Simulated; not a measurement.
Lr IV, 100 electrons, occupied as [Rn] 5f14 (the NIST ground configuration). Method: scalar-relativistic Kohn-Sham, r2SCAN, spin-polarised, spherical densities, finite nucleus; meta-GGA in the generalised Kohn-Sham scheme; Fermi nuclear charge, rms radius 5.95 fm (estimated from 0.836 A^(1/3) + 0.57 fm); computed with a radial shooting solver on a logarithmic mesh with Libxc functionals.

Normalised radial functions P(r) = r R(r), r in bohr:

r              5d       6p       5f
0.001446   0.0001   0.0063   0.0000
0.001975   0.0003   0.0102   0.0000
0.002698   0.0007   0.0164   0.0000
0.003686   0.0015   0.0260   0.0000
0.005036   0.0034   0.0407   0.0000
0.00688    0.0075   0.0623   0.0001
0.009399   0.0163   0.0919   0.0002
0.01284    0.0347   0.1286   0.0007
0.01754    0.0713   0.1655   0.0021
0.02396    0.1387   0.1859   0.0061
0.03248    0.2464   0.1628   0.0162
0.04437    0.3977   0.0674   0.0416
0.06062    0.5430  -0.0949   0.0979
0.08281    0.5592  -0.2372   0.2054
0.1131     0.2864  -0.2022   0.3696
0.1546    -0.2819   0.0723   0.5397
0.2111    -0.7714   0.3382   0.5789
0.2885    -0.5897   0.1896   0.3230
0.3941     0.3465  -0.3127  -0.2359
0.5384     1.2506  -0.4883  -0.8300
0.7355     1.3281   0.0452  -1.0980
1.005      0.7789   0.7497  -0.9641
1.362      0.2823   0.9720  -0.6496
1.86       0.0579   0.6994  -0.3423
2.542      0.0059   0.3042  -0.1378
3.472      0.0002   0.0746  -0.0385
4.744      0.0000   0.0089  -0.0064
6.48       0.0000   0.0004  -0.0005
8.853      0.0000   0.0000  0.0000

5d: eigenvalue -186.98 eV, 2 radial nodes at r = 0.134, 0.357 bohr, <r> = 0.703 bohr, 90 % of the charge inside 1.02 bohr. 6p: eigenvalue -56.238 eV, 4 radial nodes at r = 0.0510, 0.145, 0.327, 0.722 bohr, <r> = 1.48 bohr, 90 % of the charge inside 2.13 bohr. 5f: eigenvalue -37.752 eV, 1 radial node at r = 0.350 bohr, <r> = 0.979 bohr, 90 % of the charge inside 1.55 bohr.

Time and hardware: the calculation behind this took 0.46 s (wall time) on one thread (processor not recorded).
